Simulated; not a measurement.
All values below come from B3LYP-D3(BJ)/def2-SVP. No frequencies were computed at this level; a stability line speaks of the orbitals, not of the geometry.

Input:
```yaml
crystal:
  periodic: [false, false, false]
  atoms:
    - { symbol: C, position_ang: [2.705313, -1.701744, -0.284023] }
    - { symbol: C, position_ang: [1.399159, -1.465199, -0.277375] }
    - { symbol: C, position_ang: [0.763667, -0.153389, -0.234875] }
    - { symbol: C, position_ang: [1.442994, 1.01745, -0.55507] }
    - { symbol: C, position_ang: [0.817236, 2.249483, -0.518131] }
    - { symbol: C, position_ang: [-0.515295, 2.327155, -0.159047] }
    - { symbol: C, position_ang: [-1.221051, 1.178839, 0.159949] }
    - { symbol: C, position_ang: [-0.597793, -0.061597, 0.124963] }
    - { symbol: O, position_ang: [-1.22171, -1.235725, 0.432352] }
    - { symbol: C, position_ang: [-2.5786, -1.207965, 0.796017] }
    - { symbol: H, position_ang: [3.44123, -0.915428, -0.244625] }
    - { symbol: H, position_ang: [3.091066, -2.70626, -0.319059] }
    - { symbol: H, position_ang: [0.70737, -2.296349, -0.284507] }
    - { symbol: H, position_ang: [2.478165, 0.956513, -0.852805] }
    - { symbol: H, position_ang: [1.365421, 3.143955, -0.77282] }
    - { symbol: H, position_ang: [-1.017473, 3.282795, -0.127815] }
    - { symbol: H, position_ang: [-2.260803, 1.264983, 0.434325] }
    - { symbol: H, position_ang: [-2.851714, -2.244648, 0.988733] }
    - { symbol: H, position_ang: [-2.741231, -0.618624, 1.704499] }
    - { symbol: H, position_ang: [-3.205951, -0.814244, -0.010685] }
basis:
  gaussian: { orbitals: def2-svp }
hamiltonian:
  xc: b3lyp
  dispersion: d3bj
relax:
  max_steps: 150
```

Output:

```
[...]
Functional definition: B3LYP
2200 factors; integrals over basis functions are off by at most 4.2e-4 eV
mean field evaluation 1: about -11522.1678 eV, gradient 6.6e1 eV
mean field evaluation 2: about -11521.2927 eV, gradient 7.0e1 eV
mean field evaluation 4: about -11533.7691 eV, gradient 5.3e0 eV
mean field evaluation 8: about -11533.9042 eV, gradient 1.0e-1 eV
mean field evaluation 16: about -11533.9043 eV, gradient 6.9e-5 eV
mean field -11533.90426049 eV, -423.8631636119 hartree, gradient 2.5e-5 eV, S^2 0.000000; 0 other end points of the search recorded, 0 dependent functions left out
reference -11533.90455551 eV, -423.8631744537 hartree; 36, 36 occupied and 154, 154 virtual orbitals, 2200 factors
relax step   1: F+E_penalty+E_count = -11534.85924648 eV  Δ(F+E_penalty+E_count) = +0.000e0 eV  max|allowed force component| = 5.763e-1 eV/Å  Δτ_max = 0.0000 Å  (30 SCF iters, accepted)
these checks for a lower state are left out or cut short: starts, cluster_reference, orbital_swaps, neighbouring_geometries, increment
2200 factors; integrals over basis functions are off by at most 4.5e-4 eV
mean field -11533.97000482 eV, -423.8655796716 hartree, gradient 2.5e-5 eV, S^2 0.000000; 0 other end points of the search recorded, 0 dependent functions left out
reference -11533.97030178 eV, -423.8655905846 hartree; 36, 36 occupied and 154, 154 virtual orbitals, 2200 factors
relax step   2: F+E_penalty+E_count = -11534.91979747 eV  Δ(F+E_penalty+E_count) = -6.055e-2 eV  max|allowed force component| = 2.059e-1 eV/Å  Δτ_max = 0.0400 Å  (33 SCF iters, accepted)
these checks for a lower state are left out or cut short: starts, cluster_reference, orbital_swaps, neighbouring_geometries, increment
2200 factors; integrals over basis functions are off by at most 4.5e-4 eV
mean field evaluation 32: about -11533.9754 eV, gradient 2.5e-5 eV
mean field -11533.97544180 eV, -423.8657794767 hartree, gradient 2.5e-5 eV, S^2 0.000000; 0 other end points of the search recorded, 0 dependent functions left out
reference -11533.97573939 eV, -423.8657904130 hartree; 36, 36 occupied and 154, 154 virtual orbitals, 2200 factors
relax step   3: F+E_penalty+E_count = -11534.92338285 eV  Δ(F+E_penalty+E_count) = -3.585e-3 eV  max|allowed force component| = 8.890e-2 eV/Å  Δτ_max = 0.0418 Å  (33 SCF iters, accepted)
these checks for a lower state are left out or cut short: starts, cluster_reference, orbital_swaps, neighbouring_geometries, increment
2200 factors; integrals over basis functions are off by at most 4.5e-4 eV
mean field -11533.97661838 eV, -423.8658227154 hartree, gradient 2.5e-5 eV, S^2 0.000000; 0 other end points of the search recorded, 0 dependent functions left out
reference -11533.97691599 eV, -423.8658336522 hartree; 36, 36 occupied and 154, 154 virtual orbitals, 2200 factors
relax step   4: F+E_penalty+E_count = -11534.92447213 eV  Δ(F+E_penalty+E_count) = -1.089e-3 eV  max|allowed force component| = 3.340e-2 eV/Å  Δτ_max = 0.0273 Å  (32 SCF iters, accepted)
these checks for a lower state are left out or cut short: starts, cluster_reference, orbital_swaps, neighbouring_geometries, increment
2200 factors; integrals over basis functions are off by at most 4.5e-4 eV
mean field -11533.97667921 eV, -423.8658249508 hartree, gradient 1.3e-5 eV, S^2 0.000000; 0 other end points of the search recorded, 0 dependent functions left out
reference -11533.97697673 eV, -423.8658358844 hartree; 36, 36 occupied and 154, 154 virtual orbitals, 2200 factors
relax step   5: F+E_penalty+E_count = -11534.92470667 eV  Δ(F+E_penalty+E_count) = -2.345e-4 eV  max|allowed force component| = 1.836e-2 eV/Å  Δτ_max = 0.0075 Å  (25 SCF iters, accepted)
these checks for a lower state are left out or cut short: starts, cluster_reference, orbital_swaps, neighbouring_geometries, increment
2200 factors; integrals over basis functions are off by at most 4.5e-4 eV
mean field -11533.97674080 eV, -423.8658272143 hartree, gradient 1.2e-5 eV, S^2 0.000000; 0 other end points of the search recorded, 0 dependent functions left out
reference -11533.97703827 eV, -423.8658381461 hartree; 36, 36 occupied and 154, 154 virtual orbitals, 2200 factors
relax step   6: F+E_penalty+E_count = -11534.92477755 eV  Δ(F+E_penalty+E_count) = -7.089e-5 eV  max|allowed force component| = 6.207e-3 eV/Å  Δτ_max = 0.0077 Å  (25 SCF iters, accepted)
these checks for a lower state are left out or cut short: starts, cluster_reference, orbital_swaps, neighbouring_geometries, increment
2200 factors; integrals over basis functions are off by at most 4.5e-4 eV
mean field -11533.97695168 eV, -423.8658349640 hartree, gradient 2.5e-5 eV, S^2 0.000000; 0 other end points of the search recorded, 0 dependent functions left out
reference -11533.97724893 eV, -423.8658458877 hartree; 36, 36 occupied and 154, 154 virtual orbitals, 2200 factors
relax step   7: F+E_penalty+E_count = -11534.92495286 eV  Δ(F+E_penalty+E_count) = -1.753e-4 eV  max|allowed force component| = 2.597e-2 eV/Å  Δτ_max = 0.0287 Å  (32 SCF iters, accepted)
these checks for a lower state are left out or cut short: starts, cluster_reference, orbital_swaps, neighbouring_geometries, increment
2200 factors; integrals over basis functions are off by at most 4.5e-4 eV
mean field evaluation 64: about -11533.9772 eV, gradient 2.5e-5 eV
mean field -11533.97715192 eV, -423.8658423225 hartree, gradient 2.5e-5 eV, S^2 0.000000; 0 other end points of the search recorded, 0 dependent functions left out
reference -11533.97744882 eV, -423.8658532334 hartree; 36, 36 occupied and 154, 154 virtual orbitals, 2200 factors
relax step   8: F+E_penalty+E_count = -11534.92509993 eV  Δ(F+E_penalty+E_count) = -1.471e-4 eV  max|allowed force component| = 3.845e-2 eV/Å  Δτ_max = 0.0342 Å  (32 SCF iters, accepted)
these checks for a lower state are left out or cut short: starts, cluster_reference, orbital_swaps, neighbouring_geometries, increment
2200 factors; integrals over basis functions are off by at most 4.5e-4 eV
mean field -11533.97732221 eV, -423.8658485805 hartree, gradient 2.5e-5 eV, S^2 0.000000; 0 other end points of the search recorded, 0 dependent functions left out
reference -11533.97761862 eV, -423.8658594735 hartree; 36, 36 occupied and 154, 154 virtual orbitals, 2200 factors
relax step   9: F+E_penalty+E_count = -11534.92522803 eV  Δ(F+E_penalty+E_count) = -1.281e-4 eV  max|allowed force component| = 3.025e-2 eV/Å  Δτ_max = 0.0379 Å  (31 SCF iters, accepted)
these checks for a lower state are left out or cut short: starts, cluster_reference, orbital_swaps, neighbouring_geometries, increment
2200 factors; integrals over basis functions are off by at most 4.5e-4 eV
mean field -11533.97735682 eV, -423.8658498524 hartree, gradient 2.5e-5 eV, S^2 0.000000; 0 other end points of the search recorded, 0 dependent functions left out
reference -11533.97765289 eV, -423.8658607328 hartree; 36, 36 occupied and 154, 154 virtual orbitals, 2200 factors
relax step  10: F+E_penalty+E_count = -11534.92527750 eV  Δ(F+E_penalty+E_count) = -4.948e-5 eV  max|allowed force component| = 2.707e-2 eV/Å  Δτ_max = 0.0228 Å  (32 SCF iters, accepted)
these checks for a lower state are left out or cut short: starts, cluster_reference, orbital_swaps, neighbouring_geometries, increment
2200 factors; integrals over basis functions are off by at most 4.4e-4 eV
mean field -11533.97731106 eV, -423.8658481709 hartree, gradient 2.5e-5 eV, S^2 0.000000; 0 other end points of the search recorded, 0 dependent functions left out
reference -11533.97760662 eV, -423.8658590324 hartree; 36, 36 occupied and 154, 154 virtual orbitals, 2200 factors
relax step  11: F+E_penalty+E_count = -11534.92527684 eV  Δ(F+E_penalty+E_count) = +6.604e-7 eV  max|allowed force component| = 3.541e-2 eV/Å  Δτ_max = 0.0309 Å  (32 SCF iters, rejected (line search))
these checks for a lower state are left out or cut short: starts, cluster_reference, orbital_swaps, neighbouring_geometries, increment
2200 factors; integrals over basis functions are off by at most 4.4e-4 eV
mean field -11533.97741241 eV, -423.8658518953 hartree, gradient 2.3e-5 eV, S^2 0.000000; 0 other end points of the search recorded, 0 dependent functions left out
reference -11533.97770823 eV, -423.8658627666 hartree; 36, 36 occupied and 154, 154 virtual orbitals, 2200 factors
relax step  12: F+E_penalty+E_count = -11534.92537563 eV  Δ(F+E_penalty+E_count) = -9.812e-5 eV  max|allowed force component| = 1.697e-2 eV/Å  Δτ_max = 0.0147 Å  (25 SCF iters, accepted)
these checks for a lower state are left out or cut short: starts, cluster_reference, orbital_swaps, neighbouring_geometries, increment
2200 factors; integrals over basis functions are off by at most 4.4e-4 eV
mean field evaluation 96: about -11533.9774 eV, gradient 1.2e-4 eV
mean field -11533.97741708 eV, -423.8658520670 hartree, gradient 1.2e-5 eV, S^2 0.000000; 0 other end points of the search recorded, 0 dependent functions left out
reference -11533.97771283 eV, -423.8658629356 hartree; 36, 36 occupied and 154, 154 virtual orbitals, 2200 factors
relax step  13: F+E_penalty+E_count = -11534.92538828 eV  Δ(F+E_penalty+E_count) = -1.266e-5 eV  max|allowed force component| = 1.213e-2 eV/Å  Δτ_max = 0.0042 Å  (25 SCF iters, accepted)
these checks for a lower state are left out or cut short: starts, cluster_reference, orbital_swaps, neighbouring_geometries, increment
2200 factors; integrals over basis functions are off by at most 4.4e-4 eV
mean field -11533.97743227 eV, -423.8658526251 hartree, gradient 1.3e-5 eV, S^2 0.000000; 0 other end points of the search recorded, 0 dependent functions left out
reference -11533.97772789 eV, -423.8658634892 hartree; 36, 36 occupied and 154, 154 virtual orbitals, 2200 factors
relax step  14: F+E_penalty+E_count = -11534.92540130 eV  Δ(F+E_penalty+E_count) = -1.302e-5 eV  max|allowed force component| = 1.126e-2 eV/Å  Δτ_max = 0.0081 Å  (25 SCF iters, accepted)
these checks for a lower state are left out or cut short: starts, cluster_reference, orbital_swaps, neighbouring_geometries, increment
2200 factors; integrals over basis functions are off by at most 4.4e-4 eV
mean field -11533.97745666 eV, -423.8658535214 hartree, gradient 1.1e-5 eV, S^2 0.000000; 0 other end points of the search recorded, 0 dependent functions left out
reference -11533.97775209 eV, -423.8658643786 hartree; 36, 36 occupied and 154, 154 virtual orbitals, 2200 factors
relax step  15: F+E_penalty+E_count = -11534.92541393 eV  Δ(F+E_penalty+E_count) = -1.263e-5 eV  max|allowed force component| = 6.687e-3 eV/Å  Δτ_max = 0.0130 Å  (25 SCF iters, accepted)
2200 factors; integrals over basis functions are off by at most 4.4e-4 eV
mean field evaluation 128: about -11533.9775 eV, gradient 6.6e-5 eV
mean field -11533.97745666 eV, -423.8658535214 hartree, gradient 1.1e-5 eV, S^2 0.000000; 1 other end points of the search recorded, 0 dependent functions left out
reference -11533.97775209 eV, -423.8658643786 hartree; 36, 36 occupied and 154, 154 virtual orbitals, 2200 factors
Total energy: -11534.92570937 eV, -423.9007011658 hartree
Atom 0 at     2.735702    -1.725946    -0.342388 Å, force    -0.000170    -0.001513    -0.002139 eV/Å
Atom 1 at     1.423232    -1.478236    -0.216888 Å, force    -0.000795     0.004382     0.001532 eV/Å
Atom 2 at     0.774183    -0.158139    -0.204556 Å, force    -0.000443    -0.002754    -0.000523 eV/Å
Atom 3 at     1.453115     1.027702    -0.525005 Å, force     0.000129     0.002108    -0.000252 eV/Å
Atom 4 at     0.819776     2.270044    -0.504494 Å, force     0.001476    -0.000327    -0.000178 eV/Å
Atom 5 at    -0.530908     2.345121    -0.161094 Å, force    -0.002538    -0.002175     0.000564 eV/Å
Atom 6 at    -1.242403     1.185685     0.158193 Å, force     0.001373     0.006687    -0.001126 eV/Å
Atom 7 at    -0.600393    -0.060323     0.138757 Å, force     0.001156    -0.006555     0.000939 eV/Å
Atom 8 at    -1.228331    -1.226198     0.442554 Å, force    -0.002016     0.004991    -0.000286 eV/Å
Atom 9 at    -2.595265    -1.210359     0.778464 Å, force     0.002626    -0.001830    -0.000448 eV/Å
Atom 10 at     3.481416    -0.931775    -0.437314 Å, force     0.002569     0.002503     0.000419 eV/Å
Atom 11 at     3.112191    -2.751621    -0.347939 Å, force    -0.003080     0.000210     0.000517 eV/Å
Atom 12 at     0.740395    -2.322981    -0.102133 Å, force     0.000267    -0.002842     0.000278 eV/Å
Atom 13 at     2.505783     0.969731    -0.808719 Å, force    -0.000433    -0.000408     0.000364 eV/Å
Atom 14 at     1.376717     3.173526    -0.761360 Å, force    -0.000125    -0.000710     0.000178 eV/Å
Atom 15 at    -1.043401     3.309969    -0.142614 Å, force     0.000580    -0.000092    -0.000133 eV/Å
Atom 16 at    -2.296270     1.261719     0.423097 Å, force     0.000106    -0.002305     0.000171 eV/Å
Atom 17 at    -2.881646    -2.252345     0.973335 Å, force     0.000099     0.000285    -0.000156 eV/Å
Atom 18 at    -2.787709    -0.610118     1.685775 Å, force    -0.000317     0.000199     0.000381 eV/Å
Atom 19 at    -3.216186    -0.815453    -0.045671 Å, force    -0.000465     0.000147    -0.000104 eV/Å
Dipole moment:    -0.345726     0.051161     0.075203 e Å
```

Cost: around 5 core-minutes (rough).
